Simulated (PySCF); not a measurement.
Bonding in `C#CC[P](C)[GeH3]`

C₄H₉GeP.
Numbering: `[CH:1]#[C:2][CH2:3][P:4]([CH3:5])[GeH3:6]` (hydrogens: H7 on C1; H8, H9 on C3; H10, H11, H12 on C5; H13, H14, H15 on Ge6)

Cartesian coordinates in Å at the PBE0-D3(BJ)/def2-SVP level; atoms count from 1:
```
atom  x, y, z in Å
C1     1.943    0.942    1.235
C2     1.627    0.190    0.338
C3     1.187   -0.707   -0.711
P4    -0.660   -1.087   -0.747
C5    -0.917   -1.623    1.010
Ge6   -1.490    1.082   -0.613
H7     2.237    1.614    2.020
H8     1.702   -1.680   -0.629
H9     1.446   -0.302   -1.703
H10   -0.496   -0.918    1.742
H11   -0.448   -2.610    1.150
H12   -1.996   -1.737    1.194
H13   -1.266    1.725    0.769
H14   -3.004    1.023   -0.898
H15   -0.813    1.930   -1.706
```

Bond orders from the PBE0/pcSseg-1 density (PySCF). The structure is a single PBE0-D3(BJ)/def2-SVP conformer in the gas phase; no vibrational or solvent corrections. The calculation is non-relativistic, for germanium too.

Question: How far do the computed orders between heavy atoms stray from the drawn ones?

Answer: The largest departure is 0.437, at C1–C2 (drawn triple, 2.563). Drawn double or triple, more than 0.30 short of the drawn order: C1–C2 (2.563).

Question: Set the Mayer orders of the bonds beside their lengths.

Answer: 
```
   bond  drawn as  length (Å)  Mayer order
  C1–C2    triple       1.213        2.563
  C2–C3    single       1.448        1.055
  C3–P4    single       1.886        0.931
  P4–C5    single       1.855        0.964
 P4–Ge6    single       2.327        0.926
  C1–H7    single       1.074        1.126
  C3–H8    single       1.104        0.913
  C3–H9    single       1.103        0.914
 C5–H10    single       1.101        0.937
 C5–H11    single       1.101        0.954
 C5–H12    single       1.100        0.956
Ge6–H13    single       1.541        0.930
Ge6–H14    single       1.541        0.949
Ge6–H15    single       1.541        0.948
```

By pair of heavy elements: C–C: lowest C2–C3 (1.055, 1.448 Å), highest C1–C2 (2.563, 1.213 Å). C–P: lowest C3–P4 (0.931, 1.886 Å), highest P4–C5 (0.964, 1.855 Å).

Question: Sum the orders of all bonds at each heavy atom with more than one neighbour and set the sums beside the valence in the SMILES.

Answer: C1 3.689 (drawn 4), C2 3.618 (drawn 4), C3 3.813 (drawn 4), P4 2.821 (drawn 3), C5 3.811 (drawn 4), Ge6 3.753 (drawn 4). Orders between atoms that aren't bonded are not in these sums.

Mayer orders depend on the basis set.

The PBE0/pcSseg-1 NMR shielding run behind this (15 atoms in its input) took 16 s of wall time on one thread of AMD EPYC 9R45, with a peak memory of 0.8 GiB. The host was shared, so the time is rough.
